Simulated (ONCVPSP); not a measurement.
**lawrencium: excitation energies, all-electron against ONCV**

ONCVPSP 4.0.1 input, shortened (lines: element, Z, core and valence counts, functional; n l f; lmax; l rc ep ncon nbas qcut; lloc lpopt rc5 dvloc0; l nproj debl; icmod fcfact rcfact), PBE, scalar-relativistic:

```
  Lr 103.00   13    6        4      upf
    1    0    2.00
    2    0    2.00
    2    1    6.00
    3    0    2.00
    3    1    6.00
    3    2   10.00
    4    0    2.00
    4    1    6.00
    4    2   10.00
    4    3   14.00
    5    0    2.00
    5    1    6.00
    5    2   10.00
    5    3   14.00
    6    0    2.00
    6    1    6.00
    6    2    1.00
    7    0    1.00
    7    1    1.00
    3
    0    1.76    0.00    4    7    7.10
    1    2.18    0.00    5    8    4.20
    2    3.12    0.00    3    8    4.00
    3    0.70    0.00    4    7   10.60
    4    5    0.46   -1.00
    0    2    3.80
    1    2    2.70
    2    1    2.60
    3    1    3.30
    3    5.75    1.55
```

Energies are relative to the spin-unpolarised reference configuration 5f14 6s2 6p6 6d1 7s1 7p1; without spin polarisation the order of configurations can differ from experiment.

Task: Give the all-electron excitation energy and the error of the potential for: 5f14 6s2 6p6 6d0 7s2 7p1; 5f14 6s2 6p6 6d0 7s2 7p0; 5f14 6s2 6p6 6d0 7s1 7p0; 5f13 6s2 6p6 6d1 7s2 7p1.

Result:

| valence configuration | charge | ΔE all-electron (eV) | error AE − PS (meV) |
| --- | --- | --- | --- |
| 5f14 6s2 6p6 6d0 7s2 7p1 | 0 | -3.675 | +7.6 |
| 5f14 6s2 6p6 6d0 7s2 7p0 | +1 | 0.187 | +4.5 |
| 5f14 6s2 6p6 6d0 7s1 7p0 | +2 | 15.005 | +2.8 |
| 5f13 6s2 6p6 6d1 7s2 7p1 | 0 | 9.788 | +85 |

Levels in the configuration 5f13 6s2 6p6 6d1 7s2 7p1:

```json
{"level": "5f", "all-electron (eV)": "-19.576", "pseudo (eV)": "-19.586"}
{"level": "6s", "all-electron (eV)": "-78.093", "pseudo (eV)": "-78.169"}
{"level": "6p", "all-electron (eV)": "-35.574", "pseudo (eV)": "-35.669"}
{"level": "6d", "all-electron (eV)": "-4.158", "pseudo (eV)": "-4.072"}
{"level": "7s", "all-electron (eV)": "-7.236", "pseudo (eV)": "-7.247"}
{"level": "7p", "all-electron (eV)": "-2.034", "pseudo (eV)": "-2.040"}
```

Note: ghosts flagged at negative energy: s at -2571.8 eV, s at -700.8 eV, p at -1581.8 eV, p at -123.8 eV, d at -883.6 eV; GHOST(+) flagged for d at 31.4 eV. A true bound ghost makes a file unfit for plane-wave use.

The ONCVPSP run behind this took 5.4 s (wall time) on one thread (processor not recorded).
